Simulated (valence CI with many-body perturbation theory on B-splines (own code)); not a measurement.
Db⁹⁰⁺: calculated level list

Level of theory: configuration interaction combined with many-body perturbation theory (CI+MBPT): five valence electrons over a frozen Dirac-Fock core [Ne], radial functions for each j: 9 s, 9 p, 8 d, 6 f, 3 g, 1 h, with the one-electron correlation potential Σ1 (screened to all orders), the two-electron term Σ2, the three-electron term Σ3, Breit, model QED; selected single and double excitations, second order for the rest (own B-spline code, finite nucleus).

No measured spectrum was set against this ion. As an estimate, large intervals hold to a few tenths of a per cent, small ones and those within an open d or f shell to about a per cent. Among the levels kept, up to 630 cm⁻¹ of a level comes from second order outside the variational space, and about a tenth of that is noise between levels of different J, which matters for small intervals.

Levels 1 to 45 of 53, with energies above the lowest level, (3s^2 3p1/2^2 3p3/2) J=3/2. "Leading %" is the weight of the configuration and term that name the level; weights of strongly mixed levels are sums over their largest components and can fall short. In the jj column 3d3/2^4 stands for four electrons in 3d with j = 3/2. Lifetimes count E1, E2, E3, M1 and M2 decay at the calculated energies, and are blank where another channel may lead or the interval is too uncertain; long ones can be off by a factor of two.

| No. | Configuration | Term | J | E (Ry) | Leading % | Lifetime | Second component | Leading jj |
| --- | --- | --- | --- | --- | --- | --- | --- | --- |
| 1 | 3s²3p³ | ²P° | 3/2 | 0.00 | 50 |  | 28 % 3s²3p³ ²D° | 3s^2 3p1/2^2 3p3/2 (100 %) |
| 2 | 3s²3p²3d | ²D | 3/2 | 26.69 | 44 | 33.9 ps | 32 % 3s²3p²3d ⁴F | 3s^2 3p1/2^2 3d3/2 (100 %) |
| 3 | 3s²3p²3d | ²D | 5/2 | 58.15 | 37 | 488 fs | 18 % 3s²3p²3d ⁴D | 3s^2 3p1/2^2 3d5/2 (100 %) |
| 4 | 3s²3p³ | ⁴S° | 3/2 | 150.96 | 55 | 13.4 ps | 44 % 3s²3p³ ²D° | 3s^2 3p1/2 3p3/2^2 (100 %) |
| 5 | 3s²3p³ | ²D° | 5/2 | 152.12 | 100 | 20.5 ps |  | 3s^2 3p1/2 3p3/2^2 (100 %) |
| 6 | 3s²3p³ | ²P° | 1/2 | 153.98 | 100 | 21.6 ps |  | 3s^2 3p1/2 3p3/2^2 (100 %) |
| 7 | 3s3p⁴ | ⁴P | 5/2 | 174.07 | 62 | 123 fs | 30 % 3s3p⁴ ²D | 3s 3p1/2^2 3p3/2^2 (92 %) |
| 8 | 3s²3p²3d | ⁴F | 3/2 | 176.27 | 24 | 148 fs | 20 % 3s²3p²3d ²P | 3s^2 3p1/2 3p3/2 3d3/2 (64 %) |
| 9 | 3s²3p²3d | ⁴F | 5/2 | 177.08 | 47 | 14.1 ps | 41 % 3s²3p²3d ²F | 3s^2 3p1/2 3p3/2 3d3/2 (97 %) |
| 10 | 3s²3p²3d | ⁴D | 1/2 | 177.21 | 38 | 127 fs | 28 % 3s3p⁴ ²S | 3s^2 3p1/2 3p3/2 3d3/2 (58 %) |
| 11 | 3s²3p²3d | ⁴D | 1/2 | 177.80 | 42 | 346 fs | 23 % 3s3p⁴ ²S | 3s^2 3p1/2 3p3/2 3d3/2 (65 %) |
| 12 | 3s²3p²3d | ⁴D | 3/2 | 177.97 | 23 | 106 fs | 22 % 3s²3p²3d ²D | 3s^2 3p1/2 3p3/2 3d3/2 (75 %) |
| 13 | 3s²3p²3d | ²G | 7/2 | 178.33 | 58 | 86.5 ps | 25 % 3s²3p²3d ²F | 3s^2 3p1/2 3p3/2 3d3/2 (100 %) |
| 14 | 3s²3p²3d | ²D | 5/2 | 182.31 | 37 | 11.6 fs | 24 % 3s²3p²3d ²F | 3s^2 3p1/2 3p3/2 3d3/2 (95 %) |
| 15 | 3s²3p²3d | ²P | 1/2 | 184.11 | 31 | 7.67 fs | 25 % 3s²3p²3d ⁴P | 3s^2 3p1/2 3p3/2 3d3/2 (77 %) |
| 16 | 3s²3p²3d | ²D | 3/2 | 184.69 | 22 | 5.09 fs | 21 % 3s3p⁴ ²P | 3s^2 3p1/2 3p3/2 3d3/2 (61 %) |
| 17 | 3s3p³3d | ⁴D° | 5/2 | 200.39 | 28 | 2.77 ps | 15 % 3s3p³3d ⁶D° | 3s 3p1/2^2 3p3/2 3d3/2 (97 %) |
| 18 | 3s3p³3d | ⁴D° | 3/2 | 200.56 | 29 | 568 fs | 18 % 3s3p³3d ⁶D° | 3s 3p1/2^2 3p3/2 3d3/2 (96 %) |
| 19 | 3s3p³3d | ⁴P° | 1/2 | 200.97 | 47 | 2.69 ps | 23 % 3s3p³3d ⁶D° | 3s 3p1/2^2 3p3/2 3d3/2 (99 %) |
| 20 | 3s3p³3d | ²F° | 7/2 | 201.72 | 28 | 3.77 ps | 21 % 3s3p³3d ⁴F° | 3s 3p1/2^2 3p3/2 3d3/2 (99 %) |
| 21 | 3s3p³3d | ²D° | 3/2 | 203.36 | 19 | 104 fs | 11 % 3s3p³3d ⁴D° | 3s 3p1/2^2 3p3/2 3d3/2 (79 %) |
| 22 | 3s²3p3d² | ⁴G° | 5/2 | 203.47 | 32 | 205 fs | 24 % 3s²3p3d² ²F° | 3s^2 3p1/2 3d3/2^2 (64 %) |
| 23 | 3s3p³3d | ⁴D° | 1/2 | 204.88 | 36 | 40.4 fs | 25 % 3s3p³3d ²P° | 3s 3p1/2^2 3p3/2 3d3/2 (77 %) |
| 24 | 3s3p³3d | ²F° | 5/2 | 206.68 | 20 | 10.1 fs | 17 % 3s²3p3d² ⁴G° | 3s 3p1/2^2 3p3/2 3d3/2 (66 %) |
| 25 | 3s²3p²3d | ⁴D | 7/2 | 206.96 | 48 | 20.3 ps | 36 % 3s²3p²3d ⁴F | 3s^2 3p1/2 3p3/2 3d5/2 (100 %) |
| 26 | 3s²3p²3d | ²G | 9/2 | 208.28 | 66 | 214 ps | 34 % 3s²3p²3d ⁴F | 3s^2 3p1/2 3p3/2 3d5/2 (100 %) |
| 27 | 3s²3p²3d | ²P | 3/2 | 208.58 | 48 | 579 fs | 22 % 3s²3p²3d ⁴P | 3s^2 3p1/2 3p3/2 3d5/2 (99 %) |
| 28 | 3s²3p²3d | ²F | 5/2 | 208.98 | 41 | 676 fs | 24 % 3s²3p²3d ²D | 3s^2 3p1/2 3p3/2 3d5/2 (100 %) |
| 29 | 3s²3p²3d | ⁴P | 5/2 | 210.67 | 41 | 242 fs | 39 % 3s²3p²3d ²D | 3s^2 3p1/2 3p3/2 3d5/2 (99 %) |
| 30 | 3s²3p²3d | ²F | 7/2 | 211.16 | 70 | 286 fs | 17 % 3s²3p²3d ⁴F | 3s^2 3p1/2 3p3/2 3d5/2 (100 %) |
| 31 | 3s²3p3d² | ²P° | 1/2 | 211.18 | 39 | 7.96 fs | 28 % 3s²3p3d² ⁴D° | 3s^2 3p1/2 3d3/2^2 (77 %) |
| 32 | 3s²3p3d² | ²D° | 3/2 | 211.91 | 33 | 5.19 fs | 24 % 3s²3p3d² ⁴F° | 3s^2 3p1/2 3d3/2^2 (76 %) |
| 33 | 3s²3p²3d | ²D | 3/2 | 212.22 | 59 | 403 fs | 24 % 3s²3p²3d ²P | 3s^2 3p1/2 3p3/2 3d5/2 (100 %) |
| 34 | 3s²3p²3d | ²P | 1/2 | 212.47 | 54 | 318 fs | 39 % 3s²3p²3d ²S | 3s^2 3p1/2 3p3/2 3d5/2 (99 %) |
| 35 | 3s3p²3d² | ⁴F | 3/2 | 227.94 | 44 | 5.09 ps | 22 % 3s3p²3d² ⁶G | 3s 3p1/2^2 3d3/2^2 (100 %) |
| 36 | 3s3p²3d² | ⁴F | 5/2 | 229.16 | 22 | 3.62 ps | 11 % 3s3p²3d² ²F | 3s 3p1/2^2 3d3/2^2 (99 %) |
| 37 | 3s3p³3d | ⁴F° | 9/2 | 230.02 | 51 | 9.48 ps | 24 % 3s3p³3d ⁶D° | 3s 3p1/2^2 3p3/2 3d5/2 (99 %) |
| 38 | 3s3p²3d² | ⁴P | 1/2 | 231.74 | 42 | 4.32 ps | 17 % 3s3p²3d² ²P | 3s 3p1/2^2 3d3/2^2 (99 %) |
| 39 | 3s3p³3d | ²D° | 5/2 | 232.14 | 29 | 135 fs | 21 % 3s3p³3d ⁴D° | 3s 3p1/2^2 3p3/2 3d5/2 (96 %) |
| 40 | 3s3p³3d | ⁴D° | 7/2 | 232.92 | 33 | 306 fs | 18 % 3s3p³3d ²F° | 3s 3p1/2^2 3p3/2 3d5/2 (94 %) |
| 41 | 3s3p³3d | ²D° | 3/2 | 233.46 | 35 | 167 fs | 16 % 3s3p³3d ⁴D° | 3s 3p1/2^2 3p3/2 3d5/2 (93 %) |
| 42 | 3s3p³3d | ²F° | 7/2 | 234.29 | 24 | 48.1 fs | 16 % 3s3p³3d ⁴D° | 3s 3p1/2^2 3p3/2 3d5/2 (75 %) |
| 43 | 3s²3p3d² | ⁴F° | 5/2 | 235.28 | 26 | 301 fs | 16 % 3s²3p3d² ⁴D° | 3s^2 3p1/2 3d3/2 3d5/2 (74 %) |
| 44 | 3s²3p3d² | ⁴G° | 7/2 | 235.42 | 44 | 209 fs | 14 % 3s²3p3d² ²G° | 3s^2 3p1/2 3d3/2 3d5/2 (90 %) |
| 45 | 3s3p³3d | ²P° | 1/2 | 235.96 | 32 | 391 fs | 24 % 3s3p³3d ⁴D° | 3s 3p1/2^2 3p3/2 3d5/2 (81 %) |

The ionisation energy to 3s²3p² ³P0 of the next ion comes out as 13882 eV (NIST: 13900 ± 300 eV (theoretical)). All 53 levels together are meant to be complete up to 245.62 Ry.

Run time: the calculation behind this took 2.6 min (wall time) on one thread of Intel Xeon Platinum 8488C (Sapphire Rapids). The host was shared, so the time is rough.
